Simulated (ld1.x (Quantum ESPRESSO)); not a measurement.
**Sm (Z = 62): RRKJ pseudisation with PBE, scalar-relativistic reference atom.**

The input file (ld1.x (Quantum ESPRESSO) 7.5):

```
&input
   title='Sm', zed=62., rel=1, dft='PBE', iswitch=3,
   config='[Xe] 4f6 5d0 6s2 6p0',
   nld=3, rlderiv=2.95, eminld=-5.0, emaxld=5.0, deld=0.02
 /
 &inputp
   pseudotype=2, tm=.false., lloc=-2, rcloc=1.65,
   nlcc=.false.,
   file_pseudopw='Sm.UPF', file_wfcaegen='ae.wfc', file_wfcncgen='nc.wfc', file_beta='beta', file_chi='chi'
 /
3
5S  1  0   2.00   0.00  2.00  2.00  0.0
5P  2  1   6.00   0.00  2.70  2.70  0.0
5D  3  2   0.00   0.00  2.10  2.10  0.0
 &test
   configts(1)='5s2 5p6 5d0 6s2 6p0'
 /
```

Command:

```bash
ld1.x < Sm.in > Sm.out
```

The program printed (shortened: banner, matrices, multipoles, cross overlaps and the repeated all-electron block are left out):

```
Program LD1 v.7.5
     --------------------------- All-electron run ----------------------------

     Sm
     scalar relativistic calculation

     atomic number is 62.00
     dft =PBE   lsd =0 sic =0 latt =0  beta=0.20 tr2=1.0E-14
     Exchange-correlation= PBE
                           (   1   4   3   4   0   0   0)
     mesh =1259 r(mesh) =  99.27220 a.u. xmin = -7.00 dx = 0.01250
     1 Ry =  13.60569312 eV, c = 137.03599908

     n l     nl                  e(Ry)          e(Ha)          e(eV)
     1 0     1S 1( 2.00)     -3430.9348     -1715.4674    -46680.2466
     2 0     2S 1( 2.00)      -560.6449      -280.3224     -7627.9623
     2 1     2P 1( 6.00)      -500.0836      -250.0418     -6803.9843
     3 0     3S 1( 2.00)      -122.8350       -61.4175     -1671.2552
     3 1     3P 1( 6.00)      -103.9062       -51.9531     -1413.7157
     4 0     4S 1( 2.00)       -24.4078       -12.2039      -332.0844
     4 1     4P 1( 6.00)       -18.1886        -9.0943      -247.4685
     3 2     3D 1(10.00)       -78.2939       -39.1469     -1065.2424
     5 0     5S 1( 2.00)        -3.1802        -1.5901       -43.2685
     5 1     5P 1( 6.00)        -1.7074        -0.8537       -23.2302
     4 2     4D 1(10.00)        -9.4665        -4.7333      -128.7985
     4 3     4F 1( 6.00)        -0.1815        -0.0908        -2.4700
     5 2     5D 1( 0.00)        -0.1236        -0.0618        -1.6818
     6 0     6S 1( 2.00)        -0.2633        -0.1316        -3.5822
     6 1     6P 1( 0.00)        -0.0888        -0.0444        -1.2080

     final scf error:  7.8E-15 reached in  28 iterations

     Etot =  -20854.432852 Ry,  -10427.216426 Ha, -283739.013644 eV

     Ekin =   22293.799343 Ry,   11146.899671 Ha,  303322.592400 eV
     Encl =  -50769.955657 Ry,  -25384.977828 Ha, -690760.436536 eV
     Eh   =    8092.225354 Ry,    4046.112677 Ha,  110100.334842 eV
     Exc  =    -470.501892 Ry,    -235.250946 Ha,   -6401.504350 eV

     normalization and overlap integrals

     s(1S/1S) =  1.000000  <r> =   0.0227  <r2> =    0.0007  r(max) =   0.0144
     s(2S/2S) =  1.000000  <r> =   0.0970  <r2> =    0.0111  r(max) =   0.0819
     s(2P/2P) =  1.000000  <r> =   0.0855  <r2> =    0.0089  r(max) =   0.0662
     s(3S/3S) =  1.000000  <r> =   0.2549  <r2> =    0.0742  r(max) =   0.2341
     s(3P/3P) =  1.000000  <r> =   0.2533  <r2> =    0.0743  r(max) =   0.2283
     s(4S/4S) =  1.000000  <r> =   0.5791  <r2> =    0.3785  r(max) =   0.5408
     s(4P/4P) =  1.000000  <r> =   0.6132  <r2> =    0.4276  r(max) =   0.5615
     s(3D/3D) =  1.000000  <r> =   0.2310  <r2> =    0.0627  r(max) =   0.1869
     s(5S/5S) =  1.000000  <r> =   1.4099  <r2> =    2.2375  r(max) =   1.2654
     s(5P/5P) =  1.000000  <r> =   1.6611  <r2> =    3.1415  r(max) =   1.4339
     s(4D/4D) =  1.000000  <r> =   0.6707  <r2> =    0.5221  r(max) =   0.5903
     s(4F/4F) =  1.000000  <r> =   1.0194  <r2> =    1.4728  r(max) =   0.6129
     s(5D/5D) =  1.000000  <r> =   3.3473  <r2> =   14.1568  r(max) =   2.1660
     s(6S/6S) =  1.000000  <r> =   4.3206  <r2> =   21.2266  r(max) =   3.6615
     s(6P/6P) =  1.000000  <r> =   6.0658  <r2> =   42.3694  r(max) =   4.9425

     ------------------------ End of All-electron run ------------------------

     --------------------- Generating NC pseudopotential ---------------------

      Generating local potential from pseudized AE potential:
      Matching radius rcloc =   1.6500
      Enforcing V''(0)=0 (lloc=-2)

      Local pseudo, rcloc= 1.645 Estimated cut-off energy=    11.64 Ry

      Wfc   5S  rcut= 2.009  Estimated cut-off energy=       32.92 Ry
      This function has    0 nodes for 0 < r <    2.009

      Wfc   5P  rcut= 2.712  Estimated cut-off energy=       25.12 Ry
      This function has    0 nodes for 0 < r <    2.712

      Wfc   5D  rcut= 2.112  Estimated cut-off energy=       51.37 Ry
      This function has    0 nodes for 0 < r <    2.112

     ------------------- End of pseudopotential generation -------------------

     Computing logarithmic derivative in   2.94213
     Message from routine compute phi:
     negative determinant

      ld=  -0.161382 f2ae  0.080908 faenor  0.564776
     Computing logarithmic derivative in   2.94213
     Computing the partial wave expansion
     R is outside the sphere for l=    0 j= 0.00
     R is outside the sphere for l=    1 j= 0.00
     R is outside the sphere for l=    2 j= 0.00

     ---------------------- Testing the pseudopotential ----------------------

     Sm
     scalar relativistic calculation

     atomic number is 62.00   valence charge is 10.00
     dft =PBE   lsd =0 sic =0 latt =0  beta=0.20 tr2=1.0E-14
     mesh =1259 r(mesh) =  99.27220 xmin = -7.00 dx = 0.01250

     n l     nl             e AE (Ry)        e PS (Ry)    De AE-PS (Ry)
     1 0     5S   1( 2.00)       -3.18018       -3.18018       -0.00000
     2 1     5P   1( 6.00)       -1.70739       -1.70739       -0.00000
     3 2     5D   1( 0.00)       -0.12361       -0.12361       -0.00000
     2 0     6S   1( 2.00)       -0.26329       -0.26753        0.00424
     3 1     6P   1( 0.00)       -0.08879       -0.09087        0.00208

     eps = 2.1E-15  iter =  3

     Etot =  -20854.432852 Ry,  -10427.216426 Ha, -283739.013644 eV
     Etotps =   -60.531709 Ry,     -30.265854 Ha,    -823.575856 eV

     Ekin =      16.033621 Ry,       8.016810 Ha,     218.148525 eV
     Encl =    -121.197091 Ry,     -60.598546 Ha,   -1648.970434 eV
     Ehrt =      45.772031 Ry,      22.886015 Ha,     622.760203 eV
     Ecxc =      -8.035908 Ry,      -4.017954 Ha,    -109.334104 eV
     Epseu=       6.895639 Ry,       3.447820 Ha,      93.819954 eV

     ---------------------- End of pseudopotential test ----------------------
```

Generation and configuration tests took about 2.2 s on one core of a shared server CPU.

Transferability test of the new file with ld1.x, input:

```
&input
   title='Sm', zed=62., rel=1, dft='PBE', iswitch=2,
   config='[Xe] 4f6 5d0 6s2 6p0'
 /
 &test
   file_pseudo='Sm.UPF', nconf=8,
   configts(1)='5s2 5p6 5d0 6s2 6p0',
   configts(2)='5s2 5p6 5d0 6s1 6p0',
   configts(3)='5s2 5p6 5d0 6s0 6p0',
   configts(4)='5s2 5p6 5d0 6s1.5 6p0',
   configts(5)='5s2 5p6 5d1 6s0 6p0',
   configts(6)='5s2 5p6 5d0.5 6s1.5 6p0',
   configts(7)='5s2 5p6 5d0 6s1 6p1',
   configts(8)='5s1 5p6 5d0 6s2 6p0'
 /
```

```bash
ld1.x < Sm.test.in > Sm.test.out
```

Pseudopotential blocks of its output, shortened (energy terms left out; the distinct warnings before each block abridged to one line each):

```
     ---------------------- Testing the pseudopotential ----------------------

     n l     nl             e AE (Ry)        e PS (Ry)    De AE-PS (Ry)
     1 0     5S   1( 2.00)       -3.18018       -3.18018       -0.00000
     2 1     5P   1( 6.00)       -1.70739       -1.70739       -0.00000
     3 2     5D   1( 0.00)       -0.12361       -0.12361       -0.00000
     2 0     6S   1( 2.00)       -0.26329       -0.26753        0.00424
     3 1     6P   1( 0.00)       -0.08879       -0.09087        0.00208

     eps = 6.0E-15  iter = 25

     Etot =  -20854.432852 Ry,  -10427.216426 Ha, -283739.013644 eV
     Etotps =   -60.531709 Ry,     -30.265854 Ha,    -823.575853 eV

     ---------------------- End of pseudopotential test ----------------------

          ---------------------- Testing the pseudopotential ----------------------

     n l     nl             e AE (Ry)        e PS (Ry)    De AE-PS (Ry)
     1 0     5S   1( 2.00)       -3.63292       -3.65101        0.01809  !
     2 1     5P   1( 6.00)       -2.15899       -2.17451        0.01552  !
     3 2     5D   1( 0.00)       -0.52929       -0.53670        0.00742  !
     2 0     6S   1( 1.00)       -0.61881       -0.62779        0.00898  !
     3 1     6P   1( 0.00)       -0.39011       -0.39588        0.00577  !

     eps = 6.4E-15  iter = 19

     Etot =  -20853.995804 Ry,  -10426.997902 Ha, -283733.067302 eV
     Etotps =   -60.087978 Ry,     -30.043989 Ha,    -817.538585 eV
     dEtot_ae =       0.437048 Ry
     dEtot_ps =       0.443731 Ry,   Delta E=      -0.006683 Ry

     ---------------------- End of pseudopotential test ----------------------

          ---------------------- Testing the pseudopotential ----------------------

     n l     nl             e AE (Ry)        e PS (Ry)    De AE-PS (Ry)
     1 0     5S   1( 2.00)       -4.16337       -4.20563        0.04227  !
     2 1     5P   1( 6.00)       -2.68503       -2.72084        0.03581  !
     3 2     5D   1( 0.00)       -1.00111       -1.01797        0.01686  !
     2 0     6S   1( 0.00)       -1.01278       -1.02283        0.01005  !
     3 1     6P   1( 0.00)       -0.72086       -0.72295        0.00209

     eps = 1.7E-16  iter = 17

     Etot =  -20853.180749 Ry,  -10426.590375 Ha, -283721.977913 eV
     Etotps =   -59.260742 Ry,     -29.630371 Ha,    -806.283464 eV
     dEtot_ae =       1.252103 Ry
     dEtot_ps =       1.270967 Ry,   Delta E=      -0.018864 Ry

     ---------------------- End of pseudopotential test ----------------------

          ---------------------- Testing the pseudopotential ----------------------

     n l     nl             e AE (Ry)        e PS (Ry)    De AE-PS (Ry)
     1 0     5S   1( 2.00)       -3.39571       -3.40399        0.00829  !
     2 1     5P   1( 6.00)       -1.92265       -1.92979        0.00714  !
     3 2     5D   1( 0.00)       -0.31702       -0.32028        0.00326
     2 0     6S   1( 1.50)       -0.43533       -0.44180        0.00647  !
     3 1     6P   1( 0.00)       -0.23328       -0.23707        0.00379

     eps = 4.7E-15  iter = 24

     Etot =  -20854.258804 Ry,  -10427.129402 Ha, -283736.645597 eV
     Etotps =   -60.354921 Ry,     -30.177460 Ha,    -821.170533 eV
     dEtot_ae =       0.174048 Ry
     dEtot_ps =       0.176788 Ry,   Delta E=      -0.002739 Ry

     ---------------------- End of pseudopotential test ----------------------

          ---------------------- Testing the pseudopotential ----------------------

     n l     nl             e AE (Ry)        e PS (Ry)    De AE-PS (Ry)
     1 0     5S   1( 2.00)       -3.49816       -3.50717        0.00901  !
     2 1     5P   1( 6.00)       -2.03249       -2.04085        0.00836  !
     3 2     5D   1( 1.00)       -0.44386       -0.44727        0.00342
     2 0     6S   1( 0.00)       -0.56043       -0.56597        0.00553  !
     3 1     6P   1( 0.00)       -0.34764       -0.35027        0.00263

     eps = 3.2E-15  iter = 26

     Etot =  -20853.892443 Ry,  -10426.946222 Ha, -283731.661004 eV
     Etotps =   -59.982740 Ry,     -29.991370 Ha,    -816.106749 eV
     dEtot_ae =       0.540409 Ry
     dEtot_ps =       0.548969 Ry,   Delta E=      -0.008560 Ry

     ---------------------- End of pseudopotential test ----------------------

          ---------------------- Testing the pseudopotential ----------------------

     n l     nl             e AE (Ry)        e PS (Ry)    De AE-PS (Ry)
     1 0     5S   1( 2.00)       -3.13445       -3.13155       -0.00290
     2 1     5P   1( 6.00)       -1.66476       -1.66274       -0.00202
     3 2     5D   1( 0.50)       -0.09997       -0.09948       -0.00049
     2 0     6S   1( 1.50)       -0.24803       -0.25171        0.00368
     3 1     6P   1( 0.00)       -0.08183       -0.08370        0.00187

     eps = 1.8E-15  iter = 15

     Etot =  -20854.360837 Ry,  -10427.180418 Ha, -283738.033819 eV
     Etotps =   -60.457550 Ry,     -30.228775 Ha,    -822.566874 eV
     dEtot_ae =       0.072016 Ry
     dEtot_ps =       0.074159 Ry,   Delta E=      -0.002143 Ry

     ---------------------- End of pseudopotential test ----------------------

          ---------------------- Testing the pseudopotential ----------------------

     n l     nl             e AE (Ry)        e PS (Ry)    De AE-PS (Ry)
     1 0     5S   1( 2.00)       -3.27718       -3.28453        0.00736  !
     2 1     5P   1( 6.00)       -1.80331       -1.80905        0.00574  !
     3 2     5D   1( 0.00)       -0.19437       -0.19587        0.00150
     2 0     6S   1( 1.00)       -0.31544       -0.32042        0.00498
     3 1     6P   1( 1.00)       -0.13114       -0.13392        0.00277

     eps = 3.6E-15  iter = 23

     Etot =  -20854.253460 Ry,  -10427.126730 Ha, -283736.572888 eV
     Etotps =   -60.350049 Ry,     -30.175024 Ha,    -821.104245 eV
     dEtot_ae =       0.179392 Ry
     dEtot_ps =       0.181660 Ry,   Delta E=      -0.002268 Ry

     ---------------------- End of pseudopotential test ----------------------

          Warning: n=2, l=1 expected 0 nodes, found 1
     ---------------------- Testing the pseudopotential ----------------------

     n l     nl             e AE (Ry)        e PS (Ry)    De AE-PS (Ry)
     1 0     5S   1( 1.00)       -4.00943       -4.07085        0.06142  !
     2 1     5P   1( 6.00)       -2.49384       -2.54685        0.05300  !
     3 2     5D   1( 0.00)       -0.73367       -0.75486        0.02118  !
     2 0     6S   1( 2.00)       -0.73093       -0.75175        0.02082  !
     3 1     6P   1( 0.00)       -0.46223       -0.47718        0.01495  !

     eps = 7.5E-15  iter = 20

     Etot =  -20850.852002 Ry,  -10425.426001 Ha, -283690.293696 eV
     Etotps =   -56.914941 Ry,     -28.457470 Ha,    -774.367216 eV
     dEtot_ae =       3.580850 Ry
     dEtot_ps =       3.616768 Ry,   Delta E=      -0.035918 Ry

     ---------------------- End of pseudopotential test ----------------------
```
